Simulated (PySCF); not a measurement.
Ga(H)(F)2(AsH3) (AsF2GaH4), SMILES [AsH3].[F][GaH][F] (of its parts, which are bonded in the computed structure), neutral, multiplicity 1. Atoms are numbered in the order given.

```xyz
8

Ga    -1.1119     0.3348     0.0000
H     -1.4777     1.8432     0.0000
F     -1.2530    -0.6532     1.4627
F     -1.2530    -0.6532    -1.4627
As     1.5651     0.0042     0.0000
H      2.4667     0.4308    -1.1405
H      1.9182    -1.4656     0.0000
H      2.4667     0.4308     1.1405
```

Geometry: B3LYP-D3(BJ)/def2-SVP. The structure was generated by enumeration; whether it is a known compound was not checked.

The numbers are results of B3LYP/def2-TZVP in PySCF, not measurements.

Atomic charges (e):

```csv
atom,Löwdin,meta-Löwdin,IAO
Ga1,-0.09,0.84,___
H2,-0.09,-0.08,-0.16
F3,-0.15,-0.53,-0.56
F4,-0.15,-0.53,-0.56
As5,0.51,0.23,___
H6,-0.01,0.02,___
H7,0.00,0.03,___
H8,-0.01,0.02,___
```

**Question.** Fill in the missing entries. (The exact figures need the calculation; the answer reports its results.)

**Answer.** 
- Ga1, IAO: 0.97
- As5, IAO: 0.30
- H6, IAO: 0.00
- H7, IAO: 0.01
- H8, IAO: 0.00
